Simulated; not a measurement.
Reactions of `C=CCCCCC`.

Gas-phase electronic energies from the program, PBE0-D4/def2-TZVP geometries. CCSD(T)/CBS adds triple-zeta CCSD(T) − MP2 to the extrapolated MP2 energy (def2 sets, frozen cores). This one scheme is used for every species. Functionals use def2-TZVPP. Triplets are unrestricted, without spin–orbit coupling. For Br, Ga outer-core shells are correlated without core-valence functions, which leaves a few kJ/mol of doubt a bond. Scalar relativity is left out up to krypton. Each species was taken in one conformer, which may not be the lowest.

```json
{"reaction": "`C=CCCCCC` + `[OH][Ga]([OH])[Br]` → `C[O][Ga]([OH])[Br]` + `C=CCCCC`", "ωB97X-V (kJ/mol)": "53", "r2SCAN-D4 (kJ/mol)": "54"}
{"reaction": "`C=CCCCCC` + H–F → `CCCCF` + `C=CC`", "ωB97X-V (kJ/mol)": "22", "r2SCAN-D4 (kJ/mol)": "21"}
{"reaction": "`C=CCCCCC` + `OC(F)(F)F` → `CCOC(F)(F)F` + `C=CCCC`", "ωB97X-V (kJ/mol)": "20", "r2SCAN-D4 (kJ/mol)": "20"}
{"reaction": "`C=CCCCCC` + `CCCCCC` → `C=CCCCCCCCCCC` + CH₄", "ωB97X-V (kJ/mol)": "-9", "r2SCAN-D4 (kJ/mol)": "-9"}
{"reaction": "`C=CCCCCC` → `C=CCCCC` + `[CH2]` (triplet)", "ωB97X-V (kJ/mol)": "443", "r2SCAN-D4 (kJ/mol)": "409"}
{"reaction": "`C=CCCCCC` + H₂ → `C=CCC` + `CCC`", "ωB97X-V (kJ/mol)": "-64", "r2SCAN-D4 (kJ/mol)": "-65"}
{"reaction": "`C=CCCCCC` → `C[C@@H]1CC[C@H](C)C1`", "ωB97X-V (kJ/mol)": "-90", "r2SCAN-D4 (kJ/mol)": "-82"}
{"reaction": "`C=CCCCCC` → `CC/C=C(\\C)CC`", "ωB97X-V (kJ/mol)": "-18", "r2SCAN-D4 (kJ/mol)": "-23"}
{"reaction": "`C=CCCCCC` → `C=C(CC)C(C)C`", "ωB97X-V (kJ/mol)": "-14", "r2SCAN-D4 (kJ/mol)": "-16"}
{"reaction": "`C=CCCCCC` + H₂ → `C=CCCC` + `CC`", "ωB97X-V (kJ/mol)": "-65", "r2SCAN-D4 (kJ/mol)": "-66"}
```

Q: Give the CCSD(T)/CBS values in the same order. (Estimate.)

A: the program gave: 58, 39, 26, -9, 433, -61, -79, -17, -16, -62 kJ/mol.

Largest T1 diagnostic: 0.012, for `C[O][Ga]([OH])[Br]`.

Wall-clock times of runs on species here (2 to 36 atoms): PBE0-D4/def2-TZVPP single point (21 runs), 0.05 to 15 s each on 2 to 11 threads, plus one NVIDIA H100 GPU for 8 of the runs; PBE0-D4/def2-TZVP vibrational analysis (13 runs), 0.15 s to 9.2 min each on 2 to 4 threads, plus one NVIDIA H100 GPU for 2 of the runs. They ran on various AMD EPYC and Arm Neoverse processors (where recorded). Some hosts and some GPUs were shared, so the times are rough. The program was a development build.
